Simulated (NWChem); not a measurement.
```csv
,SMILES,formula,geometry optimised at
A,O=CCC(F)F,C3H4F2O,B3LYP/6-31G* (spherical d)
B,c1cncnc1,C4H4N2,B3LYP/6-31G* (spherical d)
C,CC(=O)C(F)F,C3H4F2O,B3LYP/6-31G* (spherical d)
D,C(=CN)=CC#N,C4H4N2,B3LYP/6-31G* (spherical d)
```

Rank by dipole moment, lowest first, as NWChem gives it at B3LYP/def2-SVP. Flexible species stand in one conformer each, which need not be the lowest.

C (1.06 D), B (2.26 D), A (2.74 D), D (4.70 D)
